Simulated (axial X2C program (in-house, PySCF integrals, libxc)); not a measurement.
# Levels of CnN by electron attachment to CnN⁺ (EOM-EA-CCSD)

Computed with an in-house all-electron X2C program for linear molecules (integrals from PySCF): two-component X2C with atomic mean-field Coulomb and Gaunt terms, Gaussian nuclei, basis Cn dyall-acv3z, N dyall-av3z with contracted cores.

R = 2.006 Å (near the PBE0 minimum at charge 0 of the determinant lowest at the starting distance; the state shown can have its own minimum elsewhere).

Hartree–Fock spinors of CnN⁺ (one of each Kramers pair; a window near the gap, which can cut inner shells):

```
  ω  occupied  ε (eV)                    character
3/2       yes  -24.71                     98% Cn d
1/2       yes  -22.10    51% Cn d, 39% N p, 5% N s
3/2       yes  -21.60             94% Cn d, 3% N p
1/2       yes  -21.40  50% N p, 30% Cn s, 12% Cn d
5/2       yes  -21.12                     99% Cn d
1/2       yes  -20.15  39% N p, 26% Cn d, 26% Cn s
1/2        no   -7.75  35% Cn p, 29% N p, 17% Cn d
3/2        no   -6.40   73% N p, 15% Cn p, 6% Cn d
1/2        no   -4.43    70% Cn p, 14% N p, 6% N d
3/2        no   -2.80   70% Cn p, 15% N p, 8% Cn d
1/2        no   -2.41   58% Cn s, 20% Cn p, 9% N s
1/2        no   -2.26   60% Cn p, 28% Cn s, 6% N p
```

Levels of CnN obtained by attaching an electron to CnN⁺:

| Ω | binding energy (eV) | above lowest (cm⁻¹) | attached spinor | one-particle weight |
| --- | --- | --- | --- | --- |
| 3/2 | 8.843 | 0 | 82% N pπ, 6% Cn pπ | 0.84 |
| 1/2 | 8.710 | 1071 | 30% N pσ, 26% Cn pσ, 16% Cn dσ | 0.92 |
| 3/2 | 3.604 | 42252 | 76% Cn pπ, 14% N pπ | 0.90 |

This point took 62 s on 1 thread of Arm Neoverse N1, on a shared host.

Reference electrons by ω block (each with its −ω partner): 1/2: 32, 3/2: 17, 5/2: 8, 7/2: 2. 16 electrons of CnN⁺ correlated (inner shells frozen), 92 natural virtual spinors (a truncated set); levels can be off by some tenths of an eV. Roots sought by Ω: (1/2: 5, 3/2: 4, 5/2: 2, 7/2: 1); rows need 60 % one-particle weight and stop where some Ω has no more roots. Missing are any skipped roots, higher Ω and states of a further excitation; these come out far too high here and may in truth be low or lowest. T1 of the reference 0.031 (Lee–Taylor). The reference was not checked to be the lowest state of its species. Number of frozen shells: Cn 6 s, 5 p, 3 d, 2 f; N 1 s. Large amplitudes in the reference (orbital relaxation or multireference character) lower the reliability. Left out with split weight: Ω = 1/2 at 5.47 eV (0.16), Ω = 1/2 at 5.18 eV (0.35).
